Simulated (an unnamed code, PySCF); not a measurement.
C₃H₇ClOSi, SMILES O=CCC[SiH2]Cl. Atoms are numbered in the order given.

```xyz
13

O      1.4256     1.3174     1.2442
C      1.8839     0.2857     1.6712
C      1.4580    -1.0546     1.1593
C      0.7017    -0.9653    -0.1590
Si    -0.5324     0.4659    -0.3106
Cl    -2.0220    -0.2822    -1.5895
H      2.6325     0.3019     2.5000
H      0.8249    -1.4861     1.9600
H      2.3382    -1.7191     1.1115
H      0.1395    -1.8929    -0.3432
H      1.4097    -0.8646    -0.9989
H     -0.0207     1.6748    -1.0005
H     -1.2289     0.7672     0.9700
```

Geometry optimised at PBE0-D3(BJ)/def2-SVP. This is a generated structure with no PubChem entry under its InChIKey; it may be hypothetical. The values are those of a single conformer.

Two levels are set side by side: PBE-D3(BJ)/def2-SVP (unnamed code) and PBE0-D3(BJ)/def2-SVP (unnamed code). Each level has its own optimised geometry; the coordinates shown are those of the second. Frequencies come from the Hessian of PySCF at each geometry. Differences are taken from unrounded values.

```
quantity                            PBE0-D3(BJ)
----------------------------------  -----------
mean bond length (Å)                      1.394
bond O1–C2 (Å)                            1.207
bond C2–C3 (Å)                            1.497
bond C3–C4 (Å)                            1.523
bond C4–Si5 (Å)                           1.896
bond Si5–Cl6 (Å)                          2.101
bond C2–H7 (Å)                            1.117
bond C3–H8 (Å)                            1.108
bond C3–H9 (Å)                            1.104
bond C4–H10 (Å)                           1.100
bond C4–H11 (Å)                           1.103
bond Si5–H12 (Å)                          1.483
bond Si5–H13 (Å)                          1.489
highest harmonic wavenumber (cm⁻¹)         3147
mean harmonic wavenumber (cm⁻¹)            1258
zero-point energy (kcal/mol)              59.36
```

Question: What does PBE-D3(BJ) give, and how far is it from PBE0-D3(BJ)? (Estimate from the structure and the level; the computed values follow.)

Answer: 
```csv
quantity,PBE-D3(BJ),PBE-D3(BJ) minus PBE0-D3(BJ)
mean bond length (Å),1.404,0.010
bond O1–C2 (Å),1.221,0.014
bond C2–C3 (Å),1.505,0.008
bond C3–C4 (Å),1.531,0.009
bond C4–Si5 (Å),1.909,0.014
bond Si5–Cl6 (Å),2.115,0.014
bond C2–H7 (Å),1.128,0.011
bond C3–H8 (Å),1.117,0.009
bond C3–H9 (Å),1.113,0.009
bond C4–H10 (Å),1.108,0.008
bond C4–H11 (Å),1.111,0.008
bond Si5–H12 (Å),1.494,0.011
bond Si5–H13 (Å),1.500,0.011
highest harmonic wavenumber (cm⁻¹),3059,-88
mean harmonic wavenumber (cm⁻¹),1214,-45
zero-point energy (kcal/mol),57.25,-2.11
```

Exact exchange shortens and stiffens bonds; PBE has none. Differences between two approximate levels are no errors against the true value.
